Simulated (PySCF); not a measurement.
C5H13O2P.
Structure used (PBE0-D3(BJ)/def2-SVP), in Å, numbered top down from 1:
```xyz
21
C5H13O2P angstrom
C     -2.714    0.706   -0.456
C     -2.245   -0.554    0.261
P     -0.515   -0.420    0.806
O     -0.266    0.787    1.679
C      0.533   -0.459   -0.680
C      2.032   -0.596   -0.409
C      2.548    0.381    0.656
O      2.032    1.665    0.509
H     -3.792    0.659   -0.665
H     -2.521    1.591    0.167
H     -2.194    0.848   -1.416
H     -2.360   -1.461   -0.356
H     -2.827   -0.714    1.183
H     -0.275   -1.677    1.439
H      0.344    0.512   -1.169
H      0.171   -1.251   -1.356
H      2.276   -1.628   -0.102
H      2.557   -0.421   -1.362
H      2.318   -0.026    1.661
H      3.649    0.428    0.586
H      1.177    1.652    0.986
```

Computed with PySCF at PBE0/pcSseg-1, non-relativistic, on one gas-phase PBE0-D3(BJ)/def2-SVP geometry that isn't relaxed in the solvent. The solvent is an IEF-PCM continuum (cavity from Bondi-type radii × 1.2). The model holds no explicit solvent molecules, cavitation or dispersion.

Gas phase at PBE0/pcSseg-1: HOMO -7.18 eV, LUMO 0.79 eV, dipole 5.21 D.

**Question.** What does the continuum do to the energy, the frontier levels and the dipole at PBE0/pcSseg-1 in chloroform?

**Answer.** 
| solvent | ε | E(solvent) − E(gas) (kcal/mol) | polarisation term (kcal/mol) | distortion of the solute (kcal/mol) | HOMO (eV) | LUMO (eV) | dipole (D) |
| --- | --- | --- | --- | --- | --- | --- | --- |
| chloroform | 4.711 | -7.58 | -8.69 | 1.11 | -7.37 | 1.13 | 6.39 |

Polarisation term: ½ Σ q·V over the induced surface charges. Distortion: the rise of the solute's own energy as its density leaves the gas-phase optimum.

**Question.** Which radius a makes the point-dipole formula ΔE = −[(ε − 1)/(2ε + 1)]·μ²/a³ give the value in chloroform, with the gas-phase dipole?

**Answer.** μ = 2.051 au and |ΔE| = 0.01208 Eh give a = 2.64 Å; the farthest nucleus lies 3.92 Å from the centroid of the nuclei, so such a sphere wouldn't even hold the nuclei. The formula assumes a rigid point dipole at the centre of a sphere.

**Question.** Give the dipole vector in the frame of the coordinates (D, pointing from negative to positive charge), gas and chloroform.

**Answer.** Gas (-2.31, -4.15, -2.15), solvent (-2.63, -5.21, -2.60). Its length changes by +22 % and its direction by 2°.

**Question.** Which Hirshfeld charges (PBE0/pcSseg-1) respond most in chloroform (means over atoms taken as equivalent)?

**Answer.** 
```csv
atoms,environment,gas (e),solvent (e),change
O4,phosphoryl oxygen,-0.359,-0.391,-0.032
O8,alcohol oxygen,-0.245,-0.264,-0.019
H14,P–H hydrogen,-0.005,+0.007,+0.012
H16,methylene hydrogen,+0.048,+0.058,+0.010
H12,methylene hydrogen,+0.048,+0.057,+0.009
P3,phosphoryl phosphorus,+0.425,+0.432,+0.007
H17,methylene hydrogen,+0.036,+0.042,+0.006
H21,hydroxyl hydrogen,+0.107,+0.102,-0.005
C2,sp3 carbon bound to phosphorus,-0.104,-0.100,+0.004
H13,methylene hydrogen,+0.055,+0.058,+0.003
C5,sp3 carbon bound to phosphorus,-0.112,-0.108,+0.004
C7,carbinol carbon (C–OH),-0.004,-0.007,-0.003
```

**Question.** Which Mayer bond orders change most in chloroform?

**Answer.** 
| bond | length (Å) | gas | solvent | change |
| --- | --- | --- | --- | --- |
| P3–O4 | 1.510 | 1.639 | 1.581 | -0.058 |
| C7–O8 | 1.392 | 0.989 | 0.970 | -0.019 |
| C2–P3 | 1.818 | 0.946 | 0.962 | +0.016 |
| P3–C5 | 1.819 | 0.927 | 0.937 | +0.010 |
| C6–C7 | 1.534 | 1.007 | 1.013 | +0.006 |
| P3–H14 | 1.428 | 0.877 | 0.883 | +0.006 |
| C1–H10 | 1.100 | 0.953 | 0.956 | +0.003 |
| C2–H12 | 1.103 | 0.926 | 0.923 | -0.003 |

**Question.** How do the nuclear quadrupole coupling constants eQVzz/h respond in chloroform?

**Answer.** 
```json
{"nucleus": "17O at O4", "Q (barn)": "-0.0256", "gas (MHz)": "-6.42", "solvent (MHz)": "-6.32", "η gas": "0.02", "η solvent": "0.03"}
{"nucleus": "17O at O8", "Q (barn)": "-0.0256", "gas (MHz)": "-10.73", "solvent (MHz)": "-10.54", "η gas": "0.98", "η solvent": "1.00"}
```

Of two timed runs behind this (PBE0/pcSseg-1 NMR shielding; inputs of 21 atoms), the shorter needed 38 s of wall time and the longer 39 s, on one thread of Arm Neoverse V1. The hosts were shared with other jobs, which can slow a run.
